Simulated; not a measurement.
All-electron atom: Zr4+ in [Ar] 3d9.5 4s2 4p6 4f0.5 (fractional occupations, a model configuration).

Calculated with a radial shooting solver on a logarithmic mesh with Libxc functionals: Dirac Kohn-Sham, PBEsol, spin-unpolarised, spherical densities, finite nucleus; open shells fill j = l - 1/2 first; Fermi nuclear charge, rms radius 4.2694 fm.

Energy parts (eV):
| part | energy |
|---|---|
| total | -97696.357 |
| kinetic | 100964.468 |
| electron-nucleus | -233908.965 |
| Hartree | 38244.502 |
| exchange-correlation | -2996.363 |

Orbitals (lengths in bohr, moments of r in powers of bohr; <r^-3> diverges for s and p1/2):
1s1/2: occ. 2; eigenvalue (eV) -17864.39; <r^2> 0.001854
2s1/2: occ. 2; eigenvalue (eV) -2527.310; <r^2> 0.03113
2p1/2: occ. 2; eigenvalue (eV) -2319.049; <r^2> 0.02361
2p3/2: occ. 4; eigenvalue (eV) -2233.289; <r^2> 0.02499; <r^-3> 2033
3s1/2: occ. 2; eigenvalue (eV) -460.2460; <r^2> 0.2390
3p1/2: occ. 2; eigenvalue (eV) -382.8001; <r^2> 0.2387
3p3/2: occ. 4; eigenvalue (eV) -368.9535; <r^2> 0.2495; <r^-3> 332.2
3d3/2: occ. 4; eigenvalue (eV) -232.6389; <r^2> 0.2390; <r^-3> 47.43
3d5/2: occ. 5.5; eigenvalue (eV) -230.0835; <r^2> 0.2426; <r^-3> 45.44
4s1/2: occ. 2; eigenvalue (eV) -101.0051; <r^2> 1.538
4p1/2: occ. 2; eigenvalue (eV) -79.0409; <r^2> 1.823
4p3/2: occ. 4; eigenvalue (eV) -76.9823; <r^2> 1.894; <r^-3> 49.65
4f5/2: occ. 0.5; eigenvalue (eV) -18.9608; <r^2> 10.51; <r^-3> 0.1366
4f7/2: occ. 0; eigenvalue (eV) -18.9571; <r^2> 10.52; <r^-3> 0.1362

The highest occupied level is 4f5/2 at -18.961 eV. Summed over all electrons, <r^2> = 24.01 bohr^2, which gives a Langevin (diamagnetic) susceptibility term of -19 x 10^-6 cm^3/mol. The density falls to 0.001 e/bohr^3 at r = 3.43 bohr. The electron density at the nucleus is 7.464e+04 e/bohr^3.

Time and hardware: the calculation behind this took 0.14 s on one thread of Arm Neoverse N1. The host was shared, so the time is rough.
